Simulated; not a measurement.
The numbers below are computed, except where a source is named.
The mean radii <r> (bohr) of the occupied orbitals of an atom or ion are listed with their occupations. Code: a radial shooting solver on a logarithmic mesh with Libxc functionals. Model: scalar-relativistic Kohn-Sham, LDA (Slater exchange, VWN5 correlation), spin-polarised, spherical densities, finite nucleus; Fermi nuclear charge, rms radius of each element as measured or else 0.836 A^(1/3) + 0.57 fm.

orbital  occ.      <r>
1s down     1  0.01261
1s up       1  0.01261
2s up       1  0.05288
2s down     1  0.05288
2p up       3  0.05001
2p down     3  0.05001
3s up       1   0.1366
3s down     1   0.1366
3p up       3   0.1420
3p down     3   0.1420
3d up       5   0.1295
3d down     5   0.1295
4s up       1   0.2940
4s down     1   0.2940
4p up       3   0.3190
4p down     3   0.3190
4d up       5   0.3299
4d down     5   0.3299
4f up       7   0.3213
4f down     7   0.3212
5s up       1   0.6001
5s down     1   0.5990
5p up       3   0.6768
5p down     3   0.6754
5d up       5   0.7790
5d down     5   0.7778
6s up       1    1.253
6s down     1    1.262
6p up       3    1.486
6p down     3    1.501
5f up       5    1.035

Name the element and its charge. Open shells, if any, are filled with parallel spins first.

Answer. Z = 97, berkelium, charge +6: Bk6+ in [Rn] 5f5. The 1s radius gives Z: for a bare nucleus <r> = (2 gamma + 1)/(2Z) with gamma = sqrt(1 - (Z/c)^2), 0.01244 bohr for Z = 97, and screening makes it slightly larger (0.01261 here). The occupations add up to 91, and the charge is Z minus that.

Timing: the run behind this needed 0.37 s on one thread (processor not recorded).
